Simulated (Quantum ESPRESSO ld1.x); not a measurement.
Numerical settings for neutral radium, [Rn] 7s2. Method: scalar-relativistic Kohn-Sham, LDA (Slater exchange, VWN5 correlation), spin-polarised, spherical densities, point nucleus; computed with ld1.x of Quantum ESPRESSO 7.5. With the defaults (dx = 0.008, xmin = -8.0, rmax = 100, beta = 0.2, tr2 = 1e-14) the mesh has 2137 points, the cycle takes 29 iterations, E = -24961.565409 hartree and the 7s up eigenvalue is -0.1257 hartree. The mesh is r = exp(xmin + i dx)/Z up to rmax; beta is the mixing and tr2 the threshold. One setting is changed at a time.

dx = 0.08: mesh points 215; iterations 29; change of E (mhartree) -141.235; change of e(7s) (mhartree) 0.0
dx = 0.005: mesh points 3417; iterations 29; change of E (mhartree) +0.016; change of e(7s) (mhartree) 0.0
xmin = -9: mesh points 2261; iterations 29; change of E (mhartree) -0.269; change of e(7s) (mhartree) 0.0
xmin = -4: mesh points 1637; iterations 33; change of E (mhartree) +6416.860; change of e(7s) (mhartree) +0.1
rmax = 15: mesh points 1899; iterations 29; change of E (mhartree) +0.019; change of e(7s) (mhartree) +0.1
rmax = 30: mesh points 1985; iterations 29; change of E (mhartree) 0.000; change of e(7s) (mhartree) 0.0
beta = 1: mesh points 2137; iterations 12; change of E (mhartree) -0.004; change of e(7s) (mhartree) 0.0
beta = 0.05: mesh points 2137; iterations 143; change of E (mhartree) -0.004; change of e(7s) (mhartree) 0.0
tr2 = 1e-10: mesh points 2137; iterations 22; change of E (mhartree) -0.015; change of e(7s) (mhartree) 0.0
tr2 = 1e-06: mesh points 2137; iterations 13; change of E (mhartree) +48.548; change of e(7s) (mhartree) +0.2

Run times: 11 timed runs behind this took 0.58 to 2.6 s of wall time each (median 1 s), on one thread (processor not recorded).
